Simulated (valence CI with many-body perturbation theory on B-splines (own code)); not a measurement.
## Rn71+: calculated level list

Method: valence CI with perturbative core correlation (CI+MBPT): five valence electrons over a frozen Dirac-Fock core [Ne], a basis of 11 s, 11 p, 10 d, 8 f, 5 g, 2 h functions for each j, with the one-electron correlation potential Σ1 (screened to all orders), the two-electron term Σ2, the three-electron term Σ3, Breit, model QED; selected single and double excitations, second order for the rest, scaled by the run's own slope (own B-spline code, finite nucleus).

No measured spectrum was set against this ion. As an estimate, large intervals hold to a few tenths of a per cent, small ones and those within an open d or f shell to about a per cent. Among the levels kept, up to 3200 cm⁻¹ of a level comes from second order outside the variational space, and about a tenth of that is noise between levels of different J, which matters for small intervals.

Levels 46 to 90 of 171, with energies above the lowest level, (3s^2 3p1/2^2 3p3/2) J=3/2. "Leading %" is the weight of the configuration and term that name the level; weights of strongly mixed levels are sums over their largest components and can fall short. In the jj column 3d3/2^4 stands for four electrons in 3d with j = 3/2.

```tsv
No.	Configuration	Term	J	E (Ry)	Leading %	Leading jj	Second component	g
46	3s2 3p 3d2	4P°	1/2	108.38	47	3s^2 3p1/2 3d3/2 3d5/2 (97 %)	28 % 3s2 3p 3d2 4D°	1.759
47	3s2 3p 3d2	2H°	9/2	108.42	54	3s^2 3p1/2 3d3/2 3d5/2 (99 %)	31 % 3s2 3p 3d2 2G°	1.002
48	3s2 3p3	2P°	3/2	108.68	50	3s^2 3p3/2^3 (98 %)	28 % 3s2 3p3 2D°	1.304
49	3s 3p2 3d2	4F	3/2	110.90	43	3s 3p1/2^2 3d3/2^2 (99 %)	25 % 3s 3p2 3d2 6G	0.480
50	3s2 3p 3d2	4D°	5/2	111.59	22	3s^2 3p1/2 3d3/2 3d5/2 (78 %)	15 % 3s2 3p 3d2 4F°	1.141
51	3s 3p2 3d2	4F	5/2	111.83	23	3s 3p1/2^2 3d3/2^2 (98 %)	10 % 3s 3p2 3d2 6G	1.038
52	3s2 3p 3d2	2F°	7/2	111.85	41	3s^2 3p1/2 3d3/2 3d5/2 (85 %)	25 % 3s2 3p 3d2 2G°	1.109
53	3s2 3p 3d2	2P°	3/2	112.42	22	3s^2 3p1/2 3d3/2 3d5/2 (81 %)	19 % 3s2 3p 3d2 4D°	1.310
54	3s 3p2 3d2	4P	1/2	113.73	43	3s 3p1/2^2 3d3/2^2 (98 %)	19 % 3s 3p2 3d2 6D	2.182
55	3s2 3p 3d2	4D°	7/2	120.91	38	3s^2 3p1/2 3d5/2^2 (97 %)	28 % 3s2 3p 3d2 2F°	1.229
56	3s2 3p 3d2	2G°	9/2	121.15	34	3s^2 3p1/2 3d5/2^2 (99 %)	27 % 3s2 3p 3d2 4G°	1.115
57	3s2 3p 3d2	2P°	3/2	121.84	29	3s^2 3p1/2 3d5/2^2 (97 %)	23 % 3s2 3p 3d2 2D°	1.309
58	3s2 3p 3d2	2F°	5/2	121.97	38	3s^2 3p1/2 3d5/2^2 (98 %)	27 % 3s2 3p 3d2 2D°	1.083
59	3s 3p4	4P	3/2	123.25	69	3s 3p1/2 3p3/2^3 (86 %)	16 % 3s 3p4 2D	1.493
60	3s 3p2 3d2	4F	7/2	123.83	29	3s 3p1/2^2 3d3/2 3d5/2 (98 %)	14 % 3s 3p2 3d2 6G	1.207
61	3s 3p2 3d2	4F	5/2	124.17	23	3s 3p1/2^2 3d3/2 3d5/2 (98 %)	15 % 3s 3p2 3d2 6G	1.154
62	3s2 3p 3d2	2P°	1/2	124.28	70	3s^2 3p1/2 3d5/2^2 (97 %)	20 % 3s2 3p 3d2 4D°	0.640
63	3s 3p2 3d2	4P	3/2	124.81	29	3s 3p1/2^2 3d3/2 3d5/2 (99 %)	24 % 3s 3p2 3d2 6D	1.557
64	3s 3p4	2D	5/2	125.00	61	3s 3p1/2 3p3/2^3 (87 %)	26 % 3s 3p4 4P	1.292
65	3s 3p2 3d2	2G	9/2	125.44	29	3s 3p1/2^2 3d3/2 3d5/2 (98 %)	14 % 3s 3p2 3d2 4F	1.164
66	3s 3p2 3d2	2F	5/2	125.62	25	3s 3p1/2^2 3d3/2 3d5/2 (99 %)	12 % 3s 3p2 3d2 4G	1.109
67	3s 3p2 3d2	2G	7/2	126.18	34	3s 3p1/2^2 3d3/2 3d5/2 (99 %)	23 % 3s 3p2 3d2 4H	0.927
68	3s 3p2 3d2	2P	3/2	126.31	22	3s 3p1/2^2 3d3/2 3d5/2 (98 %)	8 % 3s 3p2 3d2 4F	1.089
69	3s 3p4	2P	1/2	126.66	41	3s 3p1/2 3p3/2^3 (64 %)	23 % 3s 3p4 4P	1.411
70	3s 3p2 3d2	2P	1/2	126.86	33	3s 3p1/2^2 3d3/2 3d5/2 (92 %)	20 % 3s 3p2 3d2 4D	1.254
71	3s 3p4	2P	3/2	126.89	35	3s 3p1/2 3p3/2^3 (73 %)	25 % 3s 3p4 2D	1.143
72	3s2 3p2 3d	2F	7/2	130.08	42	3s^2 3p3/2^2 3d3/2 (99 %)	28 % 3s2 3p2 3d 2G	1.089
73	3s2 3p2 3d	2D	5/2	130.35	26	3s^2 3p3/2^2 3d3/2 (88 %)	23 % 3s2 3p2 3d 4D	1.149
74	3s2 3p2 3d	4D	3/2	130.91	21	3s^2 3p3/2^2 3d3/2 (74 %)	20 % 3s2 3p2 3d 4P	1.162
75	3s2 3p2 3d	4P	1/2	131.11	37	3s^2 3p3/2^2 3d3/2 (70 %)	20 % 3s 3p4 2P	1.677
76	3s2 3p2 3d	2D	3/2	132.24	64	3s^2 3p3/2^2 3d3/2 (86 %)	12 % 3s2 3p2 3d 4F	0.814
77	3s 3p2 3d2	4F	9/2	137.17	32	3s 3p1/2^2 3d5/2^2 (98 %)	13 % 3s 3p2 3d2 6D	1.263
78	3s 3p2 3d2	4P	5/2	138.43	22	3s 3p1/2^2 3d5/2^2 (99 %)	16 % 3s 3p2 3d2 2D	1.344
79	3s 3p2 3d2	2F	7/2	138.95	26	3s 3p1/2^2 3d5/2^2 (97 %)	10 % 3s 3p2 3d2 2G	1.083
80	3s 3p2 3d2	2D	3/2	139.50	25	3s 3p1/2^2 3d5/2^2 (98 %)	16 % 3s 3p2 3d2 4F	1.057
81	3s2 3p2 3d	2F	7/2	139.75	50	3s^2 3p3/2^2 3d5/2 (98 %)	38 % 3s2 3p2 3d 4D	1.232
82	3s2 3p2 3d	4F	9/2	139.89	64	3s^2 3p3/2^2 3d5/2 (99 %)	35 % 3s2 3p2 3d 2G	1.237
83	3s2 3p2 3d	2P	1/2	140.81	59	3s^2 3p3/2^2 3d5/2 (95 %)	23 % 3s2 3p2 3d 2S	1.134
84	3s 3p3 3d	6D°	3/2	141.07	28	3s 3p1/2 3p3/2^2 3d3/2 (85 %)	24 % 3s 3p3 3d 4D°	1.263
85	3s 3p2 3d2	4P	1/2	141.20	41	3s 3p1/2^2 3d5/2^2 (95 %)	20 % 3s 3p2 3d2 2S	1.961
86	3s 3p3 3d	6D°	1/2	141.84	46	3s 3p1/2 3p3/2^2 3d3/2 (98 %)	20 % 3s 3p3 3d 4D°	2.142
87	3s 3p3 3d	4F°	5/2	142.06	36	3s 3p1/2 3p3/2^2 3d3/2 (96 %)	26 % 3s 3p3 3d 6D°	1.205
88	3s2 3p2 3d	2D	5/2	142.57	73	3s^2 3p3/2^2 3d5/2 (99 %)	17 % 3s2 3p2 3d 4D	1.194
89	3s 3p3 3d	4G°	7/2	143.10	36	3s 3p1/2 3p3/2^2 3d3/2 (98 %)	20 % 3s 3p3 3d 4F°	1.168
90	3s2 3p2 3d	2P	3/2	143.52	45	3s^2 3p3/2^2 3d5/2 (97 %)	25 % 3s2 3p2 3d 2D	1.194
```

Where two levels of one J and parity lie close, their mixing, g and order are uncertain.

Run time: the calculation behind this needed 2.7 min of wall time on one thread of Arm Neoverse V2. The host was shared, so the time is rough.
